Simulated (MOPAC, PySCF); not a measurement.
C2H7BO, SMILES `C(BC)O` (C–B–C–O torsion -179°, B–C–O–H torsion -1°), neutral singlet in the gas phase. 

Z-matrix (Å, degrees):
```
B
H 1 1.2073
C 1 1.5531 2 118.81
H 3 1.1041 1 107.58 2 125.17
H 3 1.1047 4 103.63 1 -113.39
O 3 1.4143 4 109.28 5 -116.52
H 6 0.9595 3 107.83 4 -124.54
C 1 1.5556 2 119.10 7 179.82
H 8 1.0921 1 115.18 2 179.23
H 8 1.0966 9 108.64 1 123.77
H 8 1.0971 9 108.48 10 113.19
```
Charge 0, multiplicity 1.

All levels are single points at this geometry (PBE0-D4/def2-TZVP); Pople sets use spherical d functions. Orbital energies aren't observables, and empty levels follow the basis.

BP86/6-31G* in PySCF gives HOMO (eV) = -5.67.

Question: Estimate the HOMO (eV) from each of these levels: PBE-D3(BJ)/def2-TZVP in PySCF; PBE0-D4/def2-TZVP in PySCF; B3LYP/3-21G in PySCF; M06-2X/6-31G* in PySCF; PBE/6-31G* in PySCF; HF/3-21G in PySCF; AM1 in MOPAC; PM3 in MOPAC.

Answer: 
| level | HOMO (eV) |
|---|---|
| PBE-D3(BJ)/def2-TZVP in PySCF | -6.10 |
| PBE0-D4/def2-TZVP in PySCF | -7.79 |
| B3LYP/3-21G in PySCF | -6.49 |
| M06-2X/6-31G* in PySCF | -9.07 |
| PBE/6-31G* in PySCF | -5.54 |
| HF/3-21G in PySCF | -11.50 |
| AM1 in MOPAC | -10.92 |
| PM3 in MOPAC | -10.90 |
